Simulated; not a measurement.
A set of 12 reactions (substitution), with CCSD(T)/CBS values in kJ/mol:

| reaction | ΔE |
| --- | --- |
| `B[CH2][Al]([CH3])[CH3]` + `N#CO` → `BCOC#N` + `[CH3][AlH][CH3]` | 128.0 |
| `CCC(F)CF` + `C=C[Si](N)(O)Cl` → `C=C[Si](N)(Cl)OC` + `CC(F)CF` | 53.6 |
| `FC(C=S)N[SiH3]` + `C=N` → `C=NC(F)N[SiH3]` + `C=S` | 1.5 |
| `C=CC(=C)Cl` + `O[SiH3]` → `C=C(Cl)O[SiH3]` + `C=C` | 60.0 |
| `CC[O][In]([F])[F]` + `N#CO` → `CCOC#N` + `[OH][In]([F])[F]` | -20.6 |
| `C=[CH][InH][Cl]` + `O=CO` → `C=COC=O` + `[Cl][InH2]` | 74.1 |
| `[CH3][InH][CH3]` + `C=C(O)[SiH3]` → `C=C([SiH3])OC` + `[CH3][InH2]` | 59.3 |
| `[CH3][SnH]1[CH2][O]1` + `[OH][GeH2][SiH](O)O` → `CO[SiH](O)[GeH2][OH]` + `[CH2]1[O][SnH2]1` | 92.2 |
| `C=C(C=S)CF` + `C=CCO` → `C=CCOCF` + `C=CC=S` | 17.8 |
| `C=C([SiH3])CF` + NH₃ → `C=C(N)[SiH3]` + `CF` | 28.8 |
| `C[CH](C)[SbH2]` + `OB(F)Br` → `COB(F)Br` + `C[CH2][SbH2]` | 53.2 |
| `C[O][Al]([Cl])[Cl]` + `ClB(Cl)[SeH]` → `C[Se]B(Cl)Cl` + `[OH][Al]([Cl])[Cl]` | -65.1 |

Calculated with an electronic-structure code (gas phase, PBE0-D4/def2-TZVP geometries, no zero-point term in ΔE). CCSD(T)/CBS adds triple-zeta CCSD(T) − MP2 to the extrapolated MP2 energy (def2 sets, frozen cores). This one scheme is used for every species. Functionals use def2-TZVPP. B3LYP here is the variant with VWN-RPA as its local correlation; programs differ in this. Elements past krypton have def2 core potentials. For Br, Ge, In, Sb, Se, Sn outer-core shells are correlated without core-valence functions, which leaves a few kJ/mol of doubt a bond. Scalar relativity is left out up to krypton. Each species was taken in one conformer, which may not be the lowest.

Question: Give the mean, mean absolute and largest difference (level minus CCSD(T)/CBS, kJ/mol) for: r2SCAN-D4, PBE0-D4, B3LYP-D4, ωB97X-V, r2SCAN, PBE0, B3LYP, CCSD/def2-TZVPP, CCSD(T)/def2-TZVPP, MP2/def2-QZVPP, SCS-MP2/def2-QZVPP, HF/CBS(def2), MP2/CBS(def2), CCSD/CBS(def2). (Estimate.)

Answer: Computed: 
```tsv
level	mean	mean absolute	largest
r2SCAN-D4	-4.5	5.3	-14.5
PBE0-D4	-3.7	4.9	-12.6
B3LYP-D4	-7.6	9.0	-19.1
ωB97X-V	-7.2	8.7	-15.5
r2SCAN	-4.6	5.4	-14.6
PBE0	-4.4	5.4	-13.4
B3LYP	-8.7	10.7	-18.7
CCSD/def2-TZVPP	-2.9	3.8	-9.1
CCSD(T)/def2-TZVPP	-2.0	2.5	-6.9
MP2/def2-QZVPP	3.2	5.1	8.5
SCS-MP2/def2-QZVPP	-0.9	1.6	-5.1
HF/CBS(def2)	-13.0	16.6	-36.7
MP2/CBS(def2)	4.1	6.1	11.3
CCSD/CBS(def2)	-0.8	1.3	-4.1
```

The largest T1 diagnostic in the set is 0.019, for `[CH2]1[O][SnH2]1` (customary mark 0.02).

CCSD(T)/CBS is a level of theory with its own doubt, and the functionals carry their triple-zeta basis error, so these figures describe this set and don't rank the functionals.

Wall times of runs on species here (4 to 15 atoms): PBE0-D4/def2-TZVPP single point (47 runs), 0.46 to 7 s each on 2 to 4 threads, plus one NVIDIA H100 GPU for 5 of the runs; wB97X-V/def2-TZVPP single point (47 runs), 1.5 to 15 s each on 2 to 4 threads, plus one NVIDIA H100 GPU for 5 of the runs; CCSD(T)/def2-QZVPP single point (9 runs), 7 s to 8 min each on 2 to 4 threads, plus one NVIDIA H100 GPU for 3 of the runs; PBE0-D4/def2-TZVP vibrational analysis (32 runs), 5.5 s to 3.6 min each on 2 to 4 threads. They ran on various AMD EPYC, Arm Neoverse and Intel Xeon processors (where recorded). Some hosts and some GPUs were shared, so the times are rough. The program was a development build.
